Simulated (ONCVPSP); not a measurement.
# PBE ONCV dataset for Ge (Z = 32), scalar-relativistic all-electron reference.

- Element: germanium
- Generator: ONCVPSP 4.0.1
- Type: optimised norm-conserving Vanderbilt (ONCV)
- Functional: PBE
- Relativity: scalar-relativistic
- Frozen core: [Ar]
- Valence charge: 14
- Reference configuration: 3d10 4s2 (charge +2)
- Partial waves: 4s: rc 1.75 bohr, ncon 4, nbas 8, qcut 3.7 1/bohr, 1 projector; p scattering state at 0.44 Ha: rc 1.70 bohr, ncon 4, nbas 7, qcut 5.3 1/bohr, 1 projector; 3d: rc 1.15 bohr, ncon 4, nbas 8, qcut 14.9 1/bohr, 2 projectors, debl 0.5 Ha
- Local potential: polynomial inside 1.10 bohr (lpopt 5, dvloc0 0 Ha)
- Core correction: Teter function, fcfact 5.25, rcfact 1.4

In the p channel the program set the typed energies aside and used 0.050 Ha. In the d channel the program set the typed energies aside and used -1.808, 0.250 Ha.

All-electron outer shells of the reference configuration (PBE, scalar-relativistic, ld1.x):

```json
{"shell": "3p", "level (eV)": "-135.57", "outermost node (bohr)": "0.23", "outermost maximum (bohr)": "0.54"}
{"shell": "3d", "level (eV)": "-49.19", "outermost node (bohr)": "–", "outermost maximum (bohr)": "0.50"}
{"shell": "4s", "level (eV)": "-29.25", "outermost node (bohr)": "0.77", "outermost maximum (bohr)": "1.66"}
```

What the tests gave:

| Item | Value |
| --- | --- |
| Cutoffs needed | 85 Ha and 95 Ha (the cutoffs (Ha) at which the residual kinetic energy of the hardest occupied pseudo-wave falls to 1 and 0.1 mHa per electron) |
| Ghost test | ghosts flagged at negative energy: s at -64.6 eV (a further GHOST(-) flag falls on a real empty level of the atom); GHOST(+) flagged for p at 61.8 eV; a true bound ghost makes a file unfit for plane-wave use |
| Configuration tests | 3 of 4 tests not solved or not reliable |
| rms error of d²Exc/dni dnj | 9.44 mHa without and 3.73 mHa with the model core |

Generation and tests took about 1.9 s on one core of a shared server CPU.
